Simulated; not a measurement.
AlEt2(iBu) (C₈H₁₉Al) was relaxed with PBE-D4 (def2-SVP) in these states: charge +1 doublet, neutral singlet. The geometries follow in no particular order.

A:

```xyz
28

Al    0.116   -0.274   -0.446
C     1.193    1.150   -1.316
C     2.579    0.765   -1.855
H     1.295    1.959   -0.551
H     0.576    1.625   -2.113
H     3.152    1.637   -2.240
H     3.210    0.287   -1.075
H     2.509    0.036   -2.690
C     1.002   -1.979    0.063
C     1.420   -2.869   -1.125
H     0.340   -2.550    0.752
H     1.905   -1.725    0.666
H     1.937   -3.799   -0.801
H     0.548   -3.190   -1.734
H     2.115   -2.343   -1.814
C    -1.831   -0.005   -0.099
C    -2.151    0.783    1.194
C    -1.753    2.260    1.073
C    -1.484    0.138    2.417
H    -2.299   -1.014   -0.038
H    -2.308    0.501   -0.969
H    -3.253    0.755    1.367
H    -0.655    2.373    0.935
H    -2.032    2.834    1.981
H    -2.242    2.742    0.202
H    -0.372    0.175    2.333
H    -1.767   -0.930    2.523
H    -1.751    0.657    3.360
```

B:

```
atom    x (Å)    y (Å)    z (Å)
 Al1   0.1193   0.3382  -0.2961
  C2  -1.9450   0.3172  -0.2227
  C3  -2.3624   1.3554  -1.2447
  H4  -2.1044   0.6167   0.8387
  H5  -2.3371  -0.7025  -0.3932
  H6  -3.4695   1.4938  -1.1645
  H7  -1.9158   2.3569  -1.0765
  H8  -2.1726   1.0461  -2.2932
  C9   1.2438   1.8630  -0.7531
 C10   1.3182   2.1430  -2.2721
 H11   2.2633   1.6826  -0.3434
 H12   0.8711   2.7606  -0.2094
 H13   1.9907   2.9986  -2.4848
 H14   1.7132   1.2780  -2.8447
 H15   0.3284   2.4004  -2.7026
 C16   0.6465  -1.6522  -0.2362
 C17   0.7426  -1.8940   1.2634
 C18  -0.5214  -2.5148   1.8595
 C19   1.1700  -0.6153   2.0096
 H20   1.6223  -1.4870  -0.7539
 H21   0.0037  -2.3447  -0.8096
 H22   1.5837  -2.6265   1.3891
 H23  -1.3853  -1.8196   1.7930
 H24  -0.3756  -2.7562   2.9307
 H25  -0.7988  -3.4501   1.3350
 H26   0.3678   0.1776   1.9409
 H27   2.1257  -0.1889   1.6400
 H28   1.2774  -0.7762   3.1008
```

Question: Judge from the bond lengths which geometry belongs to which state (an estimate).

Answer: A is the neutral singlet (Al1–C2 1.986 Å, Al1–C16 1.996 Å, Al1–C9 1.988 Å); B is the charge +1 doublet (Al1–C2 2.066 Å, Al1–C16 2.060 Å, Al1–C9 1.949 Å).

Of two timed runs behind this (PBE-D4/def2-SVP relaxation; inputs of 28 atoms), the shorter needed 39 s of wall time and the longer 80 s, on one NVIDIA H100 GPU, with 2 threads of AMD EPYC 7R13. Launch command: `dft run in.yaml --threads 2 --pin off --events-out ev --progress --plain --max-ram 32768MiB --backend cuda --devices 0, --max-vram 18GiB`. The hosts and some GPUs were shared with other jobs. The program was a development build.
